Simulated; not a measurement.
Reactions of `[NH2][Al]([F])[SH]`.

Isolated molecules relaxed with PBE0-D4/def2-TZVP; ΔE leaves out vibrations. CBS: MP2 limit from def2 TZ/QZ plus the TZ coupled-cluster correction, frozen cores. This one scheme is used for every species. Double bonds are as drawn, so ΔE can hold a change between cis and trans. Functionals use def2-TZVPP. For Br, Ge, Se outer-core shells are correlated without core-valence functions, which leaves a few kJ/mol of doubt a bond. Scalar relativity is left out up to krypton. Each species was taken in one conformer, which may not be the lowest.

```
                                                                               reaction  PBE0-D4 (kJ/mol)
              `[NH2][Al]([F])[SH]` + `FC/C=C/Br` → `[NH2][Al]([SH])[CH2]F` + `F/C=C/Br`               254
                               `[NH2][Al]([F])[SH]` + CH₃OH → `C[O][Al]([F])[SH]` + NH₃               -39
            `[NH2][Al]([F])[SH]` + `BCOC(F)=[Se]` → `BC[O][Al]([F])[SH]` + `NC(F)=[Se]`               -49
`[NH2][Al]([F])[SH]` + `[SiH3][O][Ge][Cl]` → `[NH2][Al]([F])[O][SiH3]` + `[SH][Ge][Cl]`               -38
                       `[NH2][Al]([F])[SH]` + silanol → `[NH2][Al]([F])[O][SiH3]` + H₂S               -39
          `[NH2][Al]([F])[SH]` + `CO[SiH](O)Cl` → `[NH2][Al]([SH])[Cl]` + `CO[SiH](O)F`               -27
```

Task: Give the CCSD(T)/CBS values in the same order. (Estimate.)

Result: Computed: 272, -41, -42, -37, -48, -28 kJ/mol.

Largest T1 diagnostic: 0.015, for `NC(F)=[Se]`.

Wall times of runs on species here (3 to 11 atoms): PBE0-D4/def2-TZVPP single point (18 runs), 0.25 to 5.5 s each; PBE0-D4/def2-TZVP vibrational analysis (13 runs), 2.9 s to 2.4 min each. They ran on 2 to 4 threads of various AMD EPYC and Arm Neoverse processors (where recorded). Some hosts were shared with other jobs. The program was a development build.
